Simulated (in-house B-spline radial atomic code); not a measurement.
Atomic self-consistent-field run: Md³⁺. Level of theory: scalar-relativistic (X2C) PBEsol, spin-polarised, spherical fractional occupations, Fermi nucleus of rms radius 5.89206 fm; calculated with an all-electron radial atomic-structure program (B-spline basis).

Command:
```bash
python run_scf.py task.json out
```
Settings (nuclear radius in fm, mass in u):
```
Z                101
configuration    [Rn] 5f12
hamiltonian      x2c
method           pbesol
spin_polarised   True
nucleus          fermi
rms_radius       5.89206
atomic_mass      258.09843
speed_of_light   137.035999084
```

Output (hartree, bohr):
```
 radial grid: 77 intervals, B-splines of order 8, outer radius 51.8919 bohr

 iter        energy (Eh)    residual
    1      -35641.056619    2.15e+00
    2      -35645.035943    5.54e-01
    3      -35652.215646    1.38e-01
    4      -35652.458569    3.46e-02
    5      -35652.471313    1.99e-02
    6      -35652.474311    1.51e-02
    7      -35652.482376    1.63e-03
    8      -35652.482389    1.70e-04
    9      -35652.482390    6.66e-06
   10      -35652.482390    1.94e-07

 total energy                    -35652.48239
 kinetic                           46285.6945
 electron-nucleus                 -94441.2268
 Hartree                           13075.5202
 exchange-correlation               -572.4704

 orbital      occ     eigenvalue          <r>       <r^2>       <1/r>       r_max
 1s up      1.000     -5344.4654      0.01081 0.000172527     175.153    0.005652
 1s down    1.000     -5344.4654      0.01081 0.000172527     175.153    0.005652
 2s up      1.000     -1037.2259    0.0483772  0.00285236     42.6419      0.0413
 2s down    1.000     -1037.2254    0.0483772  0.00285235     42.6419      0.0413
 2p up      3.000      -839.8368    0.0464963  0.00267423     28.2076     0.03555
 2p down    3.000      -839.8362    0.0464963  0.00267421     28.2077     0.03555
 3s up      1.000      -270.2928     0.127338   0.0187376     14.7362      0.1187
 3s down    1.000      -270.2815     0.127336    0.018737     14.7366      0.1187
 3p up      3.000      -216.4137     0.133106   0.0206948     10.9894      0.1229
 3p down    3.000      -216.4018     0.133104   0.0206942     10.9897      0.1229
 3d up      5.000      -172.2199     0.123005    0.017684     9.73636      0.1015
 3d down    5.000      -172.2102     0.123002   0.0176831     9.73661      0.1014
 4s up      1.000       -73.2148     0.274683   0.0853764     6.15525      0.2634
 4s down    1.000       -73.2072     0.274689   0.0853791     6.15482      0.2634
 4p up      3.000       -55.5650     0.298438    0.101319     4.87309      0.2844
 4p down    3.000       -55.5584     0.298435    0.101314     4.87296      0.2844
 4d up      5.000       -38.9509     0.310338    0.110798     4.29061      0.2885
 4d down    5.000       -38.9436      0.31032    0.110779     4.29064      0.2885
 5s up      1.000       -17.7411      0.55683    0.346957     2.74542      0.5346
 5s down    1.000       -17.7080     0.556501     0.34656      2.7479      0.5344
 5p up      3.000       -12.0150     0.628824    0.444166     2.22054      0.5961
 5p down    3.000       -11.9743      0.62842    0.443632     2.22258      0.5958
 4f up      7.000       -22.8600     0.299871    0.104344      3.9296       0.246
 4f down    7.000       -22.8489     0.299845    0.104315     3.92967       0.246
 5d up      5.000        -6.3424     0.729259    0.604089     1.83655      0.6673
 5d down    5.000        -6.2960     0.728935    0.603695     1.83797      0.6668
 6s up      1.000        -3.3659      1.21722     1.65482     1.12984       1.116
 6s down    1.000        -3.3278      1.22055     1.66423     1.12591       1.117
 6p up      3.000        -2.0087      1.51445     2.57499    0.858402       1.346
 6p down    3.000        -1.9820      1.52186     2.60088    0.853359        1.35
 5f up      7.000        -1.3285      1.03163     1.28538     1.28591      0.8012
 5f down    5.000        -1.2847      1.03851     1.30669     1.28045      0.8011
```

Time taken, with all properties: 0.5 s on 1 thread of Arm Neoverse V1, on a shared host.

One-electron X2C: radii and densities carry no picture-change correction, so inner-shell <1/r> comes out high (for 1s by about 2 % at Z = 33, 5 % at 54, 10 % at 75, 30 % at 118) and <r> low.
